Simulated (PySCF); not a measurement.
Radial density of Hs⁸⁶⁺ (hassium, charge +86)

TPSS, [Ar] 3d4, high-spin 5D determinant. All numbers are calculated (PySCF 2.14, the non-relativistic Hamiltonian (point nucleus), in an even-tempered Gaussian basis (16 s from 34 bohr⁻², ratio 2.5; 10 p from 44 bohr⁻², ratio 2.5; 7 d from 44 bohr⁻², ratio 2.5; 4 f from 160 bohr⁻², ratio 2.7; 3 g from 240 bohr⁻², ratio 2.7)).

```
r (bohr)  4πr²ρ (e/bohr)  4πr²(ρα − ρβ)
0.000228          0.5646         0.0000
0.000383           1.545         0.0000
0.000644           4.130        -0.0001
 0.00108           10.63        -0.0003
 0.00182           25.64        -0.0007
 0.00307           55.50        -0.0016
 0.00516           100.4        -0.0024
 0.00867           137.0         0.0038
  0.0146           133.5         0.1074
  0.0245           143.6         1.2641
  0.0413           185.6         9.2492
  0.0694           116.7        32.4295
   0.117           117.6        34.3103
   0.196           26.69         4.9240
   0.330          0.2717         0.0444
```

A non-relativistic calculation at this Z misses sizeable relativistic shifts. Spin-orbit coupling is strong in this species (close to jj coupling), so the high-spin LS determinant is a model state, not a physical level.

Q: Where is the radial spin density 4πr²(ρα − ρβ) most negative, and why is it negative at all?

A: Around r = 0.00516 bohr, down to -0.0024 e/bohr: exchange with the open shell polarises the paired shells in an unrestricted calculation.
